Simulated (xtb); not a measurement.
xtb input (GFN2-xTB):

```bash
xtb mol.xyz --gfn 2 --sp --chrg -1 --uhf 0
```
mol.xyz:
```
1

Cl     0.00000000     0.00000000     0.00000000
```

Output:

```
           -------------------------------------------------
          |                Calculation Setup                |
           -------------------------------------------------

           -------------------------------------------------
          |                 G F N 2 - x T B                 |
           -------------------------------------------------

        Reference                      10.1021/acs.jctc.8b01176
      * Hamiltonian:
        H0-scaling (s, p, d)           1.850000    2.230000    2.230000
        zeta-weighting                 0.500000
      * Dispersion:
        s8                             2.700000
        a1                             0.520000
        a2                             5.000000
        s9                             5.000000
      * Repulsion:
        kExp                           1.500000    1.000000
        rExp                           1.000000
      * Coulomb:
        alpha                          2.000000
        third order                    shell-resolved
        anisotropic                    true
        a3                             3.000000
        a5                             4.000000
        cn-shift                       1.200000
        cn-exp                         4.000000
        max-rad                        5.000000

          ...................................................
          :                      SETUP                      :
          :.................................................:
          :  # basis functions                  10          :
          :  # atomic orbitals                   9          :
          :  # shells                            3          :
          :  # electrons                         8          :
          :  max. iterations                   250          :
          :  Hamiltonian                  GFN2-xTB          :
          :  restarted?                      false          :
          :  GBSA solvation                  false          :
          :  PC potential                    false          :
          :  electronic temp.          300.0000000     K    :
          :  accuracy                    1.0000000          :
          :  -> integral cutoff          0.2500000E+02      :
          :  -> integral neglect         0.1000000E-07      :
          :  -> SCF convergence          0.1000000E-05 Eh   :
          :  -> wf. convergence          0.1000000E-03 e    :
          :  Broyden damping             0.4000000          :
          :  net charge                         -1          :
          :  unpaired electrons                  0          :
          ...................................................

 iter      E             dE          RMSdq      gap      omega  full diag
   1     -4.7851340 -0.478513E+01  0.404E+00   13.48      13.5  T
   2     -4.7851340  0.000000E+00  0.323E+00   13.65      13.6  T
   3     -4.7851340  0.000000E+00  0.249E+00   13.82      13.8  T
   4     -4.7851340  0.000000E+00  0.199E+00   13.94      13.9  T
   5     -4.7851340  0.000000E+00  0.159E+00   14.04      14.0  T
   6     -4.7851340  0.000000E+00  0.127E+00   14.12      14.1  T
   7     -4.7851340  0.000000E+00  0.102E+00   14.19      14.2  T
   8     -4.7851340  0.000000E+00  0.816E-01   14.24      14.2  T
   9     -4.7851340  0.000000E+00  0.652E-01   14.29      14.3  T
  10     -4.7851340  0.000000E+00  0.522E-01   14.32      14.3  T
  11     -4.7851340  0.000000E+00  0.418E-01   14.35      14.4  T
  12     -4.7851340  0.000000E+00  0.334E-01   14.38      14.4  T
  13     -4.7851340  0.000000E+00  0.267E-01   14.40      14.4  T
  14     -4.7851340  0.000000E+00  0.214E-01   14.41      14.4  T
  15     -4.7851340  0.000000E+00  0.171E-01   14.42      14.4  T
  16     -4.7851340  0.000000E+00  0.137E-01   14.43      14.4  T
  17     -4.7851340  0.000000E+00  0.109E-01   14.44      14.4  T
  18     -4.7851340  0.000000E+00  0.876E-02   14.45      14.4  T
  19     -4.7851340  0.000000E+00  0.701E-02   14.45      14.5  T
  20     -4.7851340  0.000000E+00  0.560E-02   14.46      14.5  T
  21     -4.7851340  0.000000E+00  0.448E-02   14.46      14.5  T
  22     -4.7851340  0.000000E+00  0.359E-02   14.46      14.5  T
  23     -4.7851340  0.000000E+00  0.287E-02   14.46      14.5  T
  24     -4.7851340  0.000000E+00  0.230E-02   14.47      14.5  T
  25     -4.7851340  0.000000E+00  0.184E-02   14.47      14.5  T
  26     -4.7851340  0.000000E+00  0.147E-02   14.47      14.5  T
  27     -4.7851340  0.000000E+00  0.118E-02   14.47      14.5  T
  28     -4.7851340  0.000000E+00  0.940E-03   14.47      14.5  T
  29     -4.7851340  0.000000E+00  0.752E-03   14.47      14.5  T
  30     -4.7851340  0.000000E+00  0.602E-03   14.47      14.5  T
  31     -4.7851340  0.000000E+00  0.481E-03   14.47      14.5  T
  32     -4.7851340  0.000000E+00  0.385E-03   14.47      14.5  T
  33     -4.7851340  0.000000E+00  0.308E-03   14.47      14.5  T
  34     -4.7851340  0.000000E+00  0.247E-03   14.47      14.5  T
  35     -4.7851340  0.000000E+00  0.197E-03   14.47      14.5  T
  36     -4.7851340  0.000000E+00  0.158E-03   14.47      14.5  T
  37     -4.7851340  0.000000E+00  0.126E-03   14.47      14.5  T
  38     -4.7851340  0.000000E+00  0.101E-03   14.47      14.5  T
  39     -4.7851340  0.000000E+00  0.808E-04   14.47      14.5  T
  40     -4.7851340  0.000000E+00  0.646E-04   14.47      14.5  T

   *** convergence criteria satisfied after 40 iterations ***

         #    Occupation            Energy/Eh            Energy/eV
      -------------------------------------------------------------
         1        2.0000           -0.7654674             -20.8294
         2        2.0000           -0.1680146              -4.5719
         3        2.0000           -0.1680146              -4.5719
         4        2.0000           -0.1680146              -4.5719 (HOMO)
         5                          0.3638042               9.8996 (LUMO)
         6                          0.3638042               9.8996
         7                          0.3638042               9.8996
         8                          0.3638042               9.8996
         9                          0.3638042               9.8996
      -------------------------------------------------------------
                  HL-Gap            0.5318188 Eh           14.4715 eV
             Fermi-level            0.0978948 Eh            2.6639 eV

 SCC (total)                   0 d,  0 h,  0 min,  0.007 sec
 SCC setup                      ...        0 min,  0.000 sec (  1.399%)
 Dispersion                     ...        0 min,  0.000 sec (  0.292%)
 classical contributions        ...        0 min,  0.000 sec (  0.077%)
 integral evaluation            ...        0 min,  0.000 sec (  4.121%)
 iterations                     ...        0 min,  0.006 sec ( 90.613%)
 molecular gradient             ...        0 min,  0.000 sec (  1.244%)
 printout                       ...        0 min,  0.000 sec (  2.061%)

         :::::::::::::::::::::::::::::::::::::::::::::::::::::
         ::                     SUMMARY                     ::
         :::::::::::::::::::::::::::::::::::::::::::::::::::::
         :: total energy              -4.785133953761 Eh    ::
         :: gradient norm              0.000000000000 Eh/a0 ::
         :: HOMO-LUMO gap             14.471526328424 eV    ::
         ::.................................................::
         :: SCC energy                -4.785133953761 Eh    ::
         :: -> isotropic ES            0.161329070913 Eh    ::
         :: -> anisotropic ES          0.000000000000 Eh    ::
         :: -> anisotropic XC          0.000000000000 Eh    ::
         :: -> dispersion              0.000000000000 Eh    ::
         :: repulsion energy           0.000000000000 Eh    ::
         :: add. restraining           0.000000000000 Eh    ::
Note: The following floating-point exceptions are signalling: IEEE_UNDERFLOW_FLAG IEEE_DENORMAL
normal termination of xtb
         :: total charge              -1.000000000000 e     ::
         :::::::::::::::::::::::::::::::::::::::::::::::::::::

           -------------------------------------------------
          |                Property Printout                |
           -------------------------------------------------

    * Orbital Energies and Occupations

         #    Occupation            Energy/Eh            Energy/eV
      -------------------------------------------------------------
         1        2.0000           -0.7654674             -20.8294
         2        2.0000           -0.1680146              -4.5719
         3        2.0000           -0.1680146              -4.5719
         4        2.0000           -0.1680146              -4.5719 (HOMO)
         5                          0.3638042               9.8996 (LUMO)
         6                          0.3638042               9.8996
         7                          0.3638042               9.8996
         8                          0.3638042               9.8996
         9                          0.3638042               9.8996
      -------------------------------------------------------------
                  HL-Gap            0.5318188 Eh           14.4715 eV
             Fermi-level            0.0978948 Eh            2.6639 eV

     #   Z          covCN         q      C6AA      α(0)
     1  17 Cl       0.000    -1.000   127.012    17.152

 Mol. C6AA /au·bohr⁶  :        127.012198
 Mol. C8AA /au·bohr⁸  :       5299.401218
 Mol. α(0) /au        :         17.151748

Wiberg/Mayer (AO) data.
largest (>0.10) Wiberg bond orders for each atom

 ---------------------------------------------------------------------------
     #   Z sym  total        # sym  WBO       # sym  WBO       # sym  WBO
 ---------------------------------------------------------------------------
     1  17 Cl   0.000
 ---------------------------------------------------------------------------

molecular dipole:
                 x           y           z       tot (Debye)
 q only:        0.000       0.000       0.000
   full:        0.000       0.000       0.000       0.000
molecular quadrupole (traceless):
                xx          xy          yy          xz          yz          zz
 q only:        0.000       0.000       0.000       0.000       0.000       0.000
  q+dip:        0.000       0.000       0.000       0.000       0.000       0.000
   full:        0.000       0.000       0.000       0.000       0.000       0.000

           -------------------------------------------------
          | TOTAL ENERGY               -4.785133953761 Eh   |
          | GRADIENT NORM               0.000000000000 Eh/α |
          | HOMO-LUMO GAP              14.471526328424 eV   |
           -------------------------------------------------

------------------------------------------------------------------------
------------------------------------------------------------------------
 total:
 SCF:
```
